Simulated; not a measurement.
Reactions of `O=C=NP`.

Gas-phase electronic energies from the program, PBE0-D4/def2-TZVP geometries. CCSD(T)/CBS is the MP2 limit (def2-TZVPP, def2-QZVPP) plus CCSD(T) − MP2 in def2-TZVPP, frozen cores. This one scheme is used for every species. DFT in def2-TZVPP. For Ga, Se outer-core shells are correlated without core-valence functions, which leaves a few kJ/mol of doubt a bond. Scalar relativity is left out up to krypton. Each species was taken in one conformer, which may not be the lowest.

| reaction | PBE-D4 (kcal/mol) | RPA@PBE/def2-TZVPP (kcal/mol) | CCSD/CBS(def2) (kcal/mol) | B2PLYP (kcal/mol) | CCSD(T)/CBS(def2) (kcal/mol) |
| --- | --- | --- | --- | --- | --- |
| `O=C=NP` + `[SeH][SiH2][SeH]` → `P[Se][SiH2][SeH]` + `N=C=O` | -8.6 | -6.0 | -6.7 | -5.7 | -7.5 |
| `O=C=NP` + `[PH2][GaH2]` → `P[PH][GaH2]` + `N=C=O` | -6.3 | -1.9 | -2.6 | -0.7 | -4.4 |
| `O=C=NP` + CH₃NH₂ → `CNP` + `N=C=O` | 2.6 | 2.7 | 2.9 | 3.4 | 2.7 |
| `O=C=NP` + `CNC` → `CN(C)P` + `N=C=O` | 1.0 | 0.7 | 1.3 | 2.2 | 0.7 |
| `O=C=NP` + PH₃ → `PP` + `N=C=O` | -5.0 | -1.8 | -2.5 | -1.6 | -3.1 |

Largest T1 diagnostic: 0.018, for `N=C=O`.

Wall times of runs on species here (4 to 12 atoms): PBE-D4/def2-TZVPP single point (12 runs), 0.7 to 16 s each; PBE0-D4/def2-TZVP vibrational analysis (12 runs), 8.5 s to 7.7 min each. They ran on 2 to 4 threads of various Arm Neoverse and Intel Xeon processors (where recorded). Some hosts were shared with other jobs. The program was a development build.
